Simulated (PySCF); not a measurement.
Geometry (Å), X unknown:
```tsv
atom	x	y	z
X1	0.00	0.00	0.48
S2	0.02	-0.01	2.62
C3	2.03	-0.01	-0.17
H4	2.61	0.83	0.24
H5	2.04	0.06	-1.28
H6	2.54	-0.94	0.13
C7	-1.01	1.76	-0.15
H8	-2.06	1.77	0.20
H9	-1.01	1.79	-1.25
H10	-0.53	2.68	0.24
C11	-1.02	-1.76	-0.16
H12	-2.07	-1.75	0.18
H13	-0.55	-2.68	0.23
H14	-1.01	-1.78	-1.26
```

Total charge 0, multiplicity 1, PBE0-D3(BJ)/def2-SVP geometry.

GIAO shieldings of the other atoms, PBE0, x2c-TZVPall-2c with free s on X and pcSseg-1 elsewhere, two-component X2C with screened spin–orbit coupling, gas phase (PySCF).

| atoms | spin-free (ppm) | with spin–orbit (ppm) |
| --- | --- | --- |
| S2 | -800.6 | -768.4 |
| C3/C7/C11 | 135.6 | 125.3 |
| H4/H5/H6/H8/H9/H10/H12/H13/H14 | 29.66 | 29.89 |

The difference holds spin–orbit coupling and the nuclei's own spin-dependent field terms, which count from fluorine on.

Question: What is X, and roughly what is its own shielding with spin–orbit coupling?

Answer: X is niobium (Nb); σ = -2126 ppm at X1. The compound is `[CH3][Nb]([CH3])([CH3])=[S]`, C3H9NbS.

Timing: of two timed runs behind this (inputs of 14 atoms), the shorter took 63 s of wall time and the longer 3.8 min, on one thread of Arm Neoverse V2. The hosts were shared with other jobs.
